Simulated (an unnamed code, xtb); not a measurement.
One start, two levels: [Si3]−, start arrangement: planar ring.

```xyz
3

Si    -0.0676     0.9426    -0.8652
Si    -1.0199    -0.2801     0.7232
Si     1.0875    -0.6624     0.1420
```
Charge -1, spin multiplicity 2.

With GFN2-xTB (xtb 6.7.1) the first stationary point (minimum) lies 0.002 eV below the start; the network of the start is kept, and the end is planar, 3 bonds (3 Si with 2 neighbours); point group D3h.

**Question.** What does B3LYP (VWN5)-D3(BJ)/def2-TZVPD, unrestricted as run in the unnamed code give from the same start?

**Answer.** The same connectivity: the first stationary point (minimum) lies 0.178 eV below the start; the network of the start is kept, and the end is planar, 3 bonds (3 Si with 2 neighbours); point group C2v.
Bond lengths (Å): Si1–Si2 2.253, Si1–Si3 2.433, Si2–Si3 2.253; angles (°): Si2–Si1–Si3 57.3, Si1–Si2–Si3 65.4, Si1–Si3–Si2 57.3. The multiplicity was held at 2; other spin states were not compared, and one may lie lower.
GFN2-xTB: This xTB method has no spin polarisation; the multiplicity only sets the occupations.
B3LYP (VWN5)-D3(BJ): <S²> = 0.76. Bonds are judged by distance (1.2 times the sum of covalent radii, 1.32 for bridging hydrogen, 1.5 where pieces are held stiffly; atoms across a flat four-ring of two O, N, S or halogen bridges, and doubly bridged s-block atoms, are not joined).
